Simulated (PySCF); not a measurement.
Series: icosahedral heteroboranes. Isolated molecules, 0 K electronic values unless said otherwise. Each species was relaxed from one start; no search for lower structures was made at this level. In the def2 sets, heavy atoms carry core potentials. All members: neutral, multiplicity 1. Level: B3LYP-D3(BJ)/def2-SVPD // PBE0-D3(BJ)/def2-SVP (PySCF), beside PBE-D3(BJ)/def2-SVPD // PBE0-D3(BJ)/def2-SVP (PySCF) at the same geometries. B3LYP has the VWN-RPA correlation part, as in Gaussian.  Orbital energies are measured against the vacuum level.

```
species          LUMO, PBE (eV)  LUMO, B3LYP-D3(BJ) (eV)
---------------  --------------  -----------------------
TeB11H11                  -3.22                 withheld
SeB11H11                  -2.80                    -2.14
ortho-As2B10H10           -2.78                    -2.19
SB11H11                   -2.56                    -1.84
NB11H12                   -1.63                    -1.08
para-Si2B10H12            -1.58                    -0.91
```

Problem. Fit y = a + b·x, y being the LUMO at the first level, to the 5 complete rows by least squares, with x = the PBE value in eV. Give a, b and the rms residual, and predict the withheld value.

Solution. Means of the 5 rows: x̄ = -2.27, ȳ = -1.632 eV. Σ(x − x̄)² = 1.5108 and Σ(x − x̄)(y − ȳ) = 1.4656, so b = 0.970 and a = ȳ − b·x̄ = 0.570 eV. The rms residual is 0.058 eV. At x = -3.22 the line gives -2.55 eV, outside the range of the fitted rows. The run for TeB11H11 gave -2.64 eV, so the line is off by 0.09 eV, within twice the rms residual.

Codes: PySCF.
